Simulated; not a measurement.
All-electron atom: the radon ion Rn38+ in [Kr] 4d10 4f2 (the NIST ground configuration). Calculated with a radial shooting solver on a logarithmic mesh with Libxc functionals: non-relativistic Kohn-Sham, PBE, spin-polarised, spherical densities, point nucleus; open shells are filled with parallel spins first (spin-orbit coupling, left out, can overturn this in heavy ions); relativity is left out, which matters for an element this heavy.

Unscreened Slater integrals over Kohn-Sham orbitals (eV). They are taken over the spin-up orbitals. Empty in this configuration: 5s.

F0(4f,4f): 73.886
F2(4f,4f): 39.588
F4(4f,4f): 25.953
F6(4f,4f): 19.029
F0(4f,4d): 69.912
F2(4f,4d): 34.870
F4(4f,4d): 22.626
G1(4f,4d): 35.264
G3(4f,4d): 24.493
G5(4f,4d): 18.047
F0(4f,4p): 68.735
F2(4f,4p): 34.311
G2(4f,4p): 25.960
G4(4f,4p): 19.322
F0(4f,4s): 68.432
G3(4f,4s): 21.633
F0(4f,5s): 45.315
G3(4f,5s): 4.0478
F0(4d,4d): 67.679
F2(4d,4d): 34.659
F4(4d,4d): 23.598
F0(4d,4p): 66.610
F2(4d,4p): 34.237
G1(4d,4p): 41.786
G3(4d,4p): 26.974
F0(4d,4s): 66.302
G2(4d,4s): 31.948
F0(4d,5s): 44.663
G2(4d,5s): 4.5335
F0(4p,4p): 65.802
F2(4p,4p): 34.488
F0(4p,4s): 65.514
G1(4p,4s): 44.256
F0(4p,5s): 44.407
G1(4p,5s): 4.4372
F0(4s,4s): 65.269
F0(4s,5s): 44.321
G0(4s,5s): 3.2598
F0(5s,5s): 37.112

Derived for the open shells (J is the average intra-shell exchange parameter used in DFT+U). 4f: F4/F2 = 0.656, F6/F2 = 0.481, J = (286 F2 + 195 F4 + 250 F6)/6435 = 3.285 eV.

Time and hardware: the run behind this took 0.18 s of wall time on one thread (processor not recorded).
